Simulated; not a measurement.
Cost and result for the atomization energy of `FCC[SeH]` (9 atoms, 8 bonds).

Z-matrix (Å, degrees):
```
C
C 1 1.506
F 1 1.386 2 109.4
H 1 1.094 2 111.3 3 -119.0
H 1 1.093 2 111.1 3 119.4
Se 2 1.951 1 111.3 3 -178.3
H 2 1.091 1 110.7 3 -61.7
H 2 1.089 1 111.6 3 59.2
H 6 1.469 2 95.1 1 -69.7
```

The species carries charge 0 and has multiplicity 1. Correlated methods include outer-core shells of Se, which these sets cover unevenly. Scalar relativity is left out up to krypton. Geometry: relaxed with PBE0-D4/def2-TZVP. It is one conformer, not always the lowest. Program: an electronic-structure code. All runs use 4 threads of a server CPU on a shared host. Times are those of one run each, without the atoms' runs, and a repeat can differ threefold. Electronic energies, without spin–orbit coupling; frozen cores. CCSD(T)/CBS adds CCSD(T) − MP2 in def2-TZVPP to the MP2 limit, and its time is that of the two runs behind it. T1 = 0.010. With those shells the extrapolation isn't a true limit. HSE06 is the plane-wave form, built on full-range PBE exchange.

CCSD(T)/CBS is a level of theory with its own doubt, some kJ/mol a heavy atom from the limit and from the frozen cores, so smaller differences don't rank the functionals.

```tsv
level	functions	wall time
LDA (SPW92)/def2-TZVPP	211	1 s
revPBE-D4/def2-TZVPP	211	1.7 s
BLYP-D4/def2-TZVPP	211	1.8 s
PBE-D4/def2-TZVPP (with forces)	211	2 s
HSE06-D4/def2-TZVPP	211	2.4 s
CAM-B3LYP-D4/def2-TZVPP	211	2.6 s
PBE-QIDH/def2-TZVPP	211	4.3 s
CCSD(T)/def2-SVP	99	4.8 s
ωB97X-V/def2-TZVPP	211	6 s
B97M-V/def2-TZVPP	211	8 s
MP2/def2-QZVPP	410	18 s
CCSD(T)/def2-TZVPP	211	110 s
CCSD(T)/CBS(def2)	–	2.1 min
```

Problem. What atomization energy does each give, and how far from CCSD(T)/CBS? (Best estimate.)

Solution. The program gave:
```
                          level  atomization (kJ/mol)  difference from CCSD(T)/CBS  per bond
         LDA (SPW92)/def2-TZVPP                3680.6                        493.2      61.7
           revPBE-D4/def2-TZVPP                3170.3                        -17.1      -2.1
             BLYP-D4/def2-TZVPP                3173.9                        -13.5      -1.7
PBE-D4/def2-TZVPP (with forces)                3254.0                         66.6       8.3
            HSE06-D4/def2-TZVPP                3192.8                          5.4       0.7
        CAM-B3LYP-D4/def2-TZVPP                3188.2                          0.8       0.1
            PBE-QIDH/def2-TZVPP                3162.1                        -25.3      -3.2
               CCSD(T)/def2-SVP                3015.0                       -172.4     -21.5
             ωB97X-V/def2-TZVPP                3186.7                         -0.7      -0.1
              B97M-V/def2-TZVPP                3177.1                        -10.3      -1.3
                 MP2/def2-QZVPP                3198.5                         11.1       1.4
             CCSD(T)/def2-TZVPP                3107.4                        -80.0     -10.0
              CCSD(T)/CBS(def2)                3187.4                          0.0       0.0
```

At CCSD(T), def2-SVP lies −172.3 kJ/mol from the extrapolated value and def2-TZVPP −80.0 kJ/mol: correlation converges slowly with the basis, and small sets miss more of it in the bonded molecule than in its fragments. From r2SCAN to r2SCAN0 (25 % exact exchange), in def2-TZVPP and without D4, the atomization energy moves by −51.7 kJ/mol: exact exchange takes away binding that semilocal exchange gives to molecules. Leaving LDA and LC-ωPBE aside and taking each functional with its dispersion term where it has one, the values spread over 178.9 kJ/mol, from BHLYP-D4 to PBE-D4. LDA lies +441.8 kJ/mol from PBE without D4, its usual overbinding.

For some Ge, Se and Sn compounds the MP2-based and the directly extrapolated limit differ by 10 to 25 kJ/mol.
